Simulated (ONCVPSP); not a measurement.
# How hard is this Rh (Z = 45) ONCV potential?

Rh, optimised norm-conserving Vanderbilt (ONCV), made with ONCVPSP 4.0.1 (PBE, scalar-relativistic). Core [Ar] 3d10, reference 4s2 4p6 4d8 (charge +1). Waves: 4s: rc 1.50 bohr, ncon 4, nbas 7, qcut 9.9 1/bohr, 2 projectors, debl 2 Ha; 4p: rc 1.10 bohr, ncon 4, nbas 9, qcut 7.4 1/bohr, 1 projector; 4d: rc 1.30 bohr, ncon 3, nbas 7, qcut 6.6 1/bohr, 2 projectors, debl 1.3 Ha. Local part: polynomial inside 1.05 bohr (lpopt 5, dvloc0 -1 Ha). Core correction: Teter function, fcfact 5.5, rcfact 1.55.

In the s channel the program set the typed energies aside and used -3.314, 0.250 Ha.

Problem. For each optimised wave give the share of its norm inside rc, the residual kinetic energy above qcut (Ha) and the cutoffs (Ha) for errors of 10, 1, 0.1 and 0.01 mHa per electron.

Solution.

```tsv
wave	norm inside rc	residual KE	10 mHa	1 mHa	0.1 mHa	0.01 mHa
4s	0.926	1.9e-07	23.8	30.5	36.1	40.8
s projector 2	0.037	5.3e-08	18.1	26.8	33.7	39.4
4p	0.562	4.8e-03	22.6	92.7	218.7	272.2
4d	0.429	3.9e-03	19.3	38.3	110.6	not reached
d projector 2	0.124	2.7e-03	18.5	24.2	61.1	154.1
```

The occupied waves need 93 Ha and 219 Ha for 1 and 0.1 mHa.

The ONCVPSP run behind this took 3.9 s of wall time on one thread (processor not recorded).
